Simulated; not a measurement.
Results of a calculation; reference values are marked as such.
Q: Ionisation of the protactinium ion Pa3+, [Rn] 5f2, to [Rn] 5f1 as the strength of local exchange is varied. Code: a radial shooting solver on a logarithmic mesh with Libxc functionals. Model: scalar-relativistic Kohn-Sham, Slater X-alpha exchange (alpha = 2/3 is LDA exchange), no correlation, spin-polarised, spherical densities, point nucleus; open shells are filled with parallel spins first (spin-orbit coupling, left out, can overturn this in heavy ions).

| alpha | E(Pa3+) (hartree) | exchange (hartree) | IE (eV) | -e of the level emptied (eV) | <r> of it (bohr) |
|---|---|---|---|---|---|
| 0.553 | -27106.0806 | -363.1080 | 27.480 | 21.085 (5f) | 1.556 |
| 0.653 | -27172.3362 | -429.8177 | 29.765 | 23.175 (5f) | 1.500 |
| 0.667 | -27181.6249 | -439.1825 | 30.093 | 23.478 (5f) | 1.493 |
| 0.876 | -27320.6691 | -579.7286 | 35.215 | 28.245 (5f) | 1.400 |
| 0.898 | -27335.3464 | -594.6038 | 35.778 | 28.774 (5f) | 1.392 |
| x | -27200.2119 | -457.9309 | 30.755 | 24.088 (5f) | 1.479 |

Which alpha was used in the last row?

A: alpha = 0.695. NIST Atomic Spectra Database: 30.9 +/- 0.4 eV (semi-empirical). The Delta-SCF value meets it near alpha = 0.70. Open shells are spherical and high-spin; term and fine-structure splittings are not resolved. Spin-orbit splitting is averaged out at the scalar-relativistic level.

Time and hardware: 12 timed runs behind this took 0.71 to 0.78 s of wall time each (median 0.73 s), on one thread (processor not recorded).
